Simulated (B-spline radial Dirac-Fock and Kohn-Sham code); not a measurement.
## Bk⁷⁴⁺: scattering cross sections and density moments

System: the Bk⁷⁴⁺ ion, [Ar] 3d5.

Input file task.json (cfg lists n, l and occupation; rrms is the nuclear radius in fm):

```json
{"items": [{
  "Z": 97,
  "q": 74,
  "cfg": [[1, 0, 2], [2, 0, 2], [2, 1, 6], [3, 0, 2], [3, 1, 6], [3, 2, 5]],
  "A": 247,
  "rrms": 5.8153,
  "do": ["scatter"],
  "s": [0.0, 0.07, 0.08, 0.11, 0.13, 0.17, 0.21, 0.26, 0.32, 0.41, 0.51, 0.63, 0.79, 0.99, 1.24, 1.55, 1.94, 2.43, 3.04, 3.8, 4.75, 5.94, 7.43],
  "pz": [0, 0.1, 0.14, 0.19, 0.26, 0.36, 0.49, 0.68, 0.93, 1.3, 1.8, 2.4, 3.3, 4.6, 6.3, 8.7, 12.0, 16.0, 23.0, 31.0, 43.0],
  "hv_scatter": [1000, 2000, 5000, 17479.3, 20000, 30000, 100000, 1000000]
}]}
```

Run with: `python xray_run.py task.json out`

These are calculated numbers from a radial finite-basis atomic code; the model is Dirac-Fock orbitals of the configuration average with a finite nucleus.

```
Sum of ⟨r⟩                          : 2.090 bohr
Sum of ⟨r²⟩                         : 0.2741 bohr²
Sum of ⟨1/r⟩                        : 648.38 per bohr
Langevin diamagnetic susceptibility : -0.217 × 10⁻⁶ cm³/mol
Lamb shielding (α²/3)Σ⟨1/r⟩         : 11510 ppm
```

Coherent scattering is the Thomson cross section weighted by f₀², without anomalous dispersion; incoherent scattering is Klein-Nishina weighted by S. The Lamb formula is the non-relativistic shielding expression. Electron correlation is left out. A dash stands where the photon energy is too low for the impulse approximation behind that column.

```tsv
hν (keV)	coherent (b)	incoherent (b)	incoherent per electron (b)
1	351.7	–	–
2	351.1	–	–
5	346.9	–	–
17.4793	298.6	–	–
20	284.9	–	–
30	228.4	–	–
100	57.85	6.309	0.274
1000	1.127	4.650	0.202
```

Incoherent scattering overtakes coherent scattering between 100 and 1000 keV.
